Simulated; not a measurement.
Values are calculated unless marked as measured or tabulated.
All-electron atom: Sc II in [Ne] 3s2 3p5 3d1 4s1 4f1 (not the ground configuration).

Code: a radial shooting solver on a logarithmic mesh with Libxc functionals. Model: Dirac Kohn-Sham, BP86, spin-unpolarised, spherical densities, finite nucleus; open shells fill j = l - 1/2 first; Fermi nuclear charge, rms radius 3.5459 fm.

Energy parts (Ry):
| part | energy |
|---|---|
| total | -1524.97895 |
| kinetic | 1538.51057 |
| electron-nucleus | -3597.07760 |
| Hartree | 610.62890 |
| exchange-correlation | -77.04081 |

Orbitals (lengths in bohr, moments of r in powers of bohr; <r^-3> diverges for s and p1/2; r(max) is where P^2 peaks):
orbital,occ.,eigenvalue (Ry),<r^2>,r(max),<r^-3>,<r>
1s1/2,2,-324.9854,0.007172,0.04779,-,0.07302
2s1/2,2,-36.48000,0.1394,0.2835,-,0.3431
2p1/2,2,-30.39166,0.1155,0.2307,-,0.3056
2p3/2,4,-30.04951,0.1173,0.2328,220.5,0.3082
3s1/2,2,-5.45634,1.279,0.9184,-,1.055
3p1/2,2,-3.88051,1.483,0.9498,-,1.125
3p3/2,3,-3.84035,1.501,0.9557,26.04,1.132
3d3/2,1,-1.49289,2.429,1.007,2.004,1.395
3d5/2,0,-1.48956,2.437,1.009,1.986,1.397
4s1/2,1,-1.09419,9.821,2.626,-,2.947
4f5/2,1,-0.18903,74.22,7.388,0.004914,8.134
4f7/2,0,-0.18903,74.23,7.389,0.004913,8.134

The highest occupied level is 4f5/2 at -2.572 eV. The configuration is held as typed, so some empty levels lie below it. Summed over all electrons, <r^2> = 97.49 bohr^2, which gives a Langevin (diamagnetic) susceptibility term of -77.2 x 10^-6 cm^3/mol. The density falls to 0.001 e/bohr^3 at r = 4.18 bohr.

Timing: the calculation behind this took 0.13 s of wall time on one thread (processor not recorded).
